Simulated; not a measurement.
Species: the radium ion Ra80+. Configuration: [He] 2s2 2p4. Method: scalar-relativistic Kohn-Sham, BLYP, spin-polarised, spherical densities, finite nucleus; open shells are filled with parallel spins first (spin-orbit coupling, left out, can overturn this in heavy ions); Fermi nuclear charge, rms radius 5.7211 fm; computed with a radial shooting solver on a logarithmic mesh with Libxc functionals.

Normalised radial functions P(r) = r R(r), r in bohr:

r,1s down
0.0006267,1.9572
0.0007532,2.2315
0.0009054,2.5379
0.001097,2.8936
0.001319,3.2697
0.001598,3.6984
0.001921,4.1415
0.002309,4.6108
0.002797,5.1194
0.003362,5.6114
0.004042,6.0894
0.004897,6.5469
0.005886,6.9144
0.007075,7.1761
0.008573,7.2944
0.01031,7.2204
0.01249,6.9150
0.01501,6.3896
0.01804,5.6484
0.02186,4.6919
0.02628,3.6784
0.03158,2.6695
0.03827,1.7302
0.046,1.0185
0.05529,0.5240
0.067,0.2203
0.08053,0.0786
0.09758,0.0209
0.1173,0.0044
0.141,0.0007
0.1708,0.0001
0.2053,0.0000

1s down: eigenvalue -113124 eV, 0 radial nodes, <r> = 0.0145 bohr, 90 % of the charge inside 0.0268 bohr.

Run time: the run behind this took 0.09 s of wall time on one thread (processor not recorded).
